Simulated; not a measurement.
Br, configuration [Ar] 3d10 4s2 4p5.

Method: Dirac Kohn-Sham, PBE, spin-unpolarised, spherical densities, finite nucleus; open shells are shared between the two j in proportion to 2j + 1; Fermi nuclear charge, rms radius 4.1629 fm; computed with a radial shooting solver on a logarithmic mesh with Libxc functionals.

Energy parts (hartree):
| part | energy |
|---|---|
| total | -2606.57054 |
| kinetic | 2672.79477 |
| electron-nucleus | -6295.57853 |
| Hartree | 1108.41373 |
| exchange-correlation | -92.20052 |

Orbitals (lengths in bohr, moments of r in powers of bohr; r(90%) holds 90 % of the orbital's charge):
orbital     occ.  eigenvalue (hartree)  r(90%)
1s1/2          2             -489.2525  0.0764
2s1/2          2             -63.65850   0.293
2p1/2          2             -57.32451   0.266
2p3/2          4             -55.57882   0.272
3s1/2          2              -8.74529   0.821
3p1/2          2              -6.54311   0.851
3p3/2          4              -6.29197   0.867
3d3/2          4              -2.47459   0.969
3d5/2          6              -2.43471   0.976
4s1/2          2              -0.73968    2.50
4p1/2    1.66667              -0.30114    3.21
4p3/2    3.33333              -0.28292    3.29

The highest occupied level is 4p3/2 at -7.699 eV. Summed over all electrons, <r^2> = 40.19 bohr^2, which gives a Langevin (diamagnetic) susceptibility term of -31.8 x 10^-6 cm^3/mol. The electron density at the nucleus is 4.437e+04 e/bohr^3.

Cost: the calculation behind this took 0.14 s of wall time on one thread (processor not recorded).
